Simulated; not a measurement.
Reactions of CH9BSSi2 (`BC[SiH2]S[SiH3]`).

Computed with an electronic-structure code on PBE0-D4/def2-TZVP structures; ΔE is electronic, products minus reactants. CBS: MP2 limit from def2 TZ/QZ plus the TZ coupled-cluster correction, frozen cores. This one scheme is used for every species. DFT in def2-TZVPP. For As, Ge outer-core shells are correlated without core-valence functions, which leaves a few kJ/mol of doubt a bond. Scalar relativity is left out up to krypton. Each species was taken in one conformer, which may not be the lowest.

```tsv
reaction	CCSD(T)/CBS(def2) (eV)
`BC[SiH2]S[SiH3]` + `O[SiH2][SiH3]` → `[SiH3]O[SiH2][SiH3]` + `BC[SiH2]S`	-0.44
`BC[SiH2]S[SiH3]` + `[OH][GeH2][O][SiH3]` → `[SiH3][O][GeH2][O][SiH3]` + `BC[SiH2]S`	?
`BC[SiH2]S[SiH3]` + `[OH][AlH][OH]` → `B[O][AlH][OH]` + `C[SiH2]S[SiH3]`	-1.28
`BC[SiH2]S[SiH3]` + CH₄ → `C[SiH2]S[SiH3]` + `BC`	?
`BC[SiH2]S[SiH3]` + `FC([SiH3])S` → `BSC(F)[SiH3]` + `C[SiH2]S[SiH3]`	?
`BC[SiH2]S[SiH3]` + H₂S → `BC[SiH2]S` + `[SiH3]S`	0.10
`BC[SiH2]S[SiH3]` + `C=CN[SiH2]Cl` → `C=CN([SiH3])[SiH2]Cl` + `BC[SiH2]S`	0.26
`BC[SiH2]S[SiH3]` + `BNCC=C` → `BN(B)CC=C` + `C[SiH2]S[SiH3]`	-0.85
`BC[SiH2]S[SiH3]` + `CO[AsH2]` → `CO[AsH][SiH3]` + `BC[SiH2]S`	0.49
`BC[SiH2]S[SiH3]` + H₂S → `[SiH3]S[SiH2]S` + `BC`	-0.44
```

Task: Fill in the missing values. (An estimate is asked.)

Result: The calculation gave: `BC[SiH2]S[SiH3]` + `[OH][GeH2][O][SiH3]` → `[SiH3][O][GeH2][O][SiH3]` + `BC[SiH2]S`: -0.39 eV; `BC[SiH2]S[SiH3]` + CH₄ → `C[SiH2]S[SiH3]` + `BC`: +0.21 eV; `BC[SiH2]S[SiH3]` + `FC([SiH3])S` → `BSC(F)[SiH3]` + `C[SiH2]S[SiH3]`: -0.81 eV.

Largest T1 diagnostic: 0.014, for `BSC(F)[SiH3]`.

Wall-clock times of runs on species here (3 to 15 atoms): PBE0-D4/def2-TZVPP single point (22 runs), 0.25 to 8 s each on 2 to 8 threads, plus one NVIDIA H100 GPU for one of the runs; PBE0-D4/def2-TZVP vibrational analysis (18 runs), 1.7 s to 13 min each on 2 to 8 threads. They ran on various AMD EPYC, Arm Neoverse and Intel Xeon processors (where recorded). Some hosts and some GPUs were shared, and the program was a development build.
